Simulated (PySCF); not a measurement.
Geometries of 5 isomers of C3H7FSi, from PBE0-D3(BJ)/def2-SVP geometry optimisation, gas phase (PySCF). One conformer each, no zero-point energy, no frequencies.

Problem. Which isomer lies lowest at this level?
A.
```xyz
12
angstrom
F      0.206    1.912   -1.951
Si    -0.034    1.305   -0.459
C     -1.128   -0.203   -0.238
C     -0.042   -0.680    0.771
C      1.207    0.098    0.262
H     -0.371    2.465    0.417
H     -1.125   -0.832   -1.142
H     -2.157   -0.129    0.140
H     -0.303   -0.351    1.790
H      0.090   -1.773    0.813
H      1.947    0.396    1.017
H      1.719   -0.466   -0.535
```
B.
```xyz
12
angstrom
C      2.013    0.222   -0.536
C      1.164   -0.011    0.469
C     -0.127   -0.756    0.355
Si    -1.522    0.486    0.171
F     -2.958   -0.281    0.232
H      1.831   -0.174   -1.541
H      2.923    0.809   -0.389
H      1.392    0.413    1.454
H     -0.318   -1.379    1.245
H     -0.134   -1.418   -0.526
H     -1.426    1.174   -1.147
H     -1.486    1.480    1.283
```
C.
```xyz
12
angstrom
C      1.346   -0.396    0.605
C      0.372    0.022   -0.473
Si    -1.034    1.215   -0.103
C     -1.011   -0.629   -0.479
F     -1.242   -1.543    0.509
H      0.875   -0.413    1.598
H      2.200    0.295    0.649
H      1.735   -1.410    0.414
H      0.820    0.083   -1.475
H     -1.203    1.615    1.315
H     -1.515    2.177   -1.127
H     -1.363   -1.001   -1.450
```
D.
```xyz
12
angstrom
C      1.546    0.521   -0.879
Si     0.549   -0.217    0.515
C     -1.099   -0.988    0.089
C     -1.211    0.387    0.742
F     -1.700    1.378   -0.068
H      0.859    1.077   -1.536
H      2.300    1.226   -0.498
H      2.058   -0.250   -1.474
H      1.288   -0.716    1.704
H     -1.360   -0.990   -0.978
H     -1.529   -1.840    0.628
H     -1.691    0.413    1.730
```
E.
```xyz
12
angstrom
F     -2.093    1.485    0.697
Si    -1.550    0.066    0.108
C      0.223    0.189   -0.398
C      1.080   -1.058   -0.335
C      1.320    0.051    0.631
H     -1.664   -0.951    1.195
H     -2.431   -0.287   -1.042
H      0.440    0.863   -1.235
H      0.633   -1.984    0.042
H      1.798   -1.213   -1.144
H      1.036   -0.105    1.676
H      2.211    0.670    0.502
```

Solution. A. That is `F[SiH]1CCC1`, 11.1 kcal/mol below the next.

```csv
SMILES,atoms numbered as above,E (Eh),relative (kcal/mol),relative (kJ/mol),dipole (D)
F[SiH]1CCC1,[F:1][SiH:2]1[CH2:3][CH2:4][CH2:5]1,-507.30453,0.0,0.0,1.71
C=CC[SiH2]F,[CH2:1]=[CH:2][CH2:3][SiH2:4][F:5],-507.28680,11.1,46.6,1.49
F[SiH2]C1CC1,[F:1][SiH2:2][CH:3]1[CH2:4][CH2:5]1,-507.28562,11.9,49.7,2.05
C[Si@@H]1C[C@@H]1F,[CH3:1][Si@@H:2]1[CH2:3][C@@H:4]1[F:5],-507.21404,56.8,237.6,1.60
C[C@@H]1[SiH2][C@@H]1F,[CH3:1][C@@H:2]1[SiH2:3][C@@H:4]1[F:5],-507.19985,65.7,274.8,1.56
```

As drawn, the lowest has a four-membered ring and an Si–F bond, which the highest lacks; the highest has a three-membered ring, which the lowest lacks.

Timing: 5 timed runs behind this (PBE0-D3(BJ)/def2-SVP geometry optimisation; inputs of 12 atoms) took 27 to 73 s of wall time each (median 37 s), on one thread (processor not recorded).
